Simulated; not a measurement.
`ClC1B[SiH2][SiH2]1` + H₂ → `B1C[SiH2][SiH2]1` + HCl at 700 K and 1 bar (hydrogenolysis of a C–Cl bond).

Gas-phase electronic energies from the program, PBE0-D4/def2-TZVP geometries. CBS: MP2 limit from def2 TZ/QZ plus the TZ coupled-cluster correction, frozen cores. This one scheme is used for every species.

| species | CCSD(T)/CBS energy (Eh) | H − E (kJ/mol) | S (J/(mol·K)) |
| --- | --- | --- | --- |
| `ClC1B[SiH2][SiH2]1` | -1104.34583 | 255.1 | 489.9 |
| H₂ | -1.17544 | 46.8 | 155.3 |
| `B1C[SiH2][SiH2]1` | -645.17493 | 270.5 | 442.4 |
| HCl | -460.38127 | 38.4 | 211.8 |

H − E and S are ideal-gas, rigid-rotor, harmonic terms from PBE0-D4/def2-TZVP, for one conformer and one mirror image of each species. For small species the MP2-based limit differs from directly extrapolated CCSD(T) by up to some mEh (0.8 for H₂); such offsets cancel only in part. 1 Eh = 2625.50 kJ/mol, R = 8.31446 J/(mol·K).

Task: By hand: ΔE, ΔH, ΔS and ΔG.

Result: ΔE = (-645.17493) + (-460.38127) − (-1104.34583) − (-1.17544) = -0.03493 Eh = -91.7 kJ/mol. Δ(H − E) = 270.5 + 38.4 − 255.1 − 46.8 = 7.0, so ΔH = -84.7 kJ/mol. ΔS = 442.4 + 211.8 − 489.9 − 155.3 = 9.0 J/(mol·K). ΔG = -84.7 − 700 × (9.0)/1000 = -91.0 kJ/mol.

Task: By hand: the equilibrium constant, and the temperature at which ΔG would vanish if ΔH and ΔS stayed fixed.

Result: log₁₀ K = −ΔG/(RT ln 10) = 6.8. ΔH and −TΔS have one sign here, so there is no such temperature.

The number of gas molecules stays the same, so ΔS is small and ΔH decides. A doubt of 5 kJ/mol in ΔE shifts log₁₀ K by 0.4 here. Other conformers and mirror images would add mixing entropy, several J/(mol·K) or more a flexible species. These are equilibria of isolated gas molecules and say nothing of rates. Largest T1 diagnostic: 0.015 (customary marks: 0.02 for closed shells, 0.045 for open ones).

ΔS is within the doubt of such terms, so its sign, and with it that verdict, could turn.

Wall-clock times of runs on species here (2 to 11 atoms): PBE0-D4/def2-TZVP relaxation (4 runs), 0.15 to 69 s each; PBE0-D4/def2-TZVP vibrational analysis (4 runs), 0.15 s to 3.8 min each. They ran on 2 to 4 threads of Arm Neoverse V1 (where recorded). Some hosts were shared, so the times are rough. The program was a development build.
